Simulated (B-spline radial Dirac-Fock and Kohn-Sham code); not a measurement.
## K-shell conversion coefficients of Ra against transition energy

These are calculated numbers from a B-spline atomic structure program; the model is a Dirac-Hartree-Slater potential of the neutral atom with a Latter tail (no hole, which puts coefficients of high multipoles low close above an edge), finite nucleus with surface currents. Subshells within 1 keV of threshold and pair formation are left out.

```
energy (keV)       E2       E3       E4       M1       M2      M4
         154    0.251    0.453    0.859     3.70     16.3    76.4
         157    0.244    0.453    0.885     3.50     15.3    74.1
         200    0.161    0.373    0.908     1.77     6.80    41.6
         250    0.103    0.261    0.679    0.949     3.26    20.4
         285   0.0787    0.203    0.533    0.661     2.14    13.0
         397   0.0399    0.103    0.259    0.267    0.755    3.92
         403   0.0387   0.0995    0.250    0.257    0.721    3.71
         437   0.0329   0.0838    0.207    0.206    0.563    2.76
         479   0.0275   0.0690    0.167    0.161    0.428    1.98
         500   0.0253   0.0631    0.151    0.144    0.376    1.70
         581   0.0189   0.0460    0.105   0.0963    0.242   0.999
         737   0.0121   0.0281   0.0601   0.0514    0.123   0.441
         775   0.0111   0.0254   0.0534   0.0450    0.107   0.373
         922  0.00808   0.0179   0.0358   0.0286   0.0664   0.211
        1000  0.00698   0.0152   0.0298   0.0231   0.0534   0.163
        1370  0.00398  0.00820   0.0149   0.0102   0.0234  0.0627
        1910  0.00220  0.00431  0.00733  0.00426   0.0101  0.0245
        2000  0.00203  0.00395  0.00665  0.00377  0.00900  0.0216
```

Problem. How fast do they fall between 1370 and 2000 keV?

Solution. As powers of the energy: E2 E^-1.78, E3 E^-1.93, E4 E^-2.12, M1 E^-2.62, M2 E^-2.53, M4 E^-2.81.
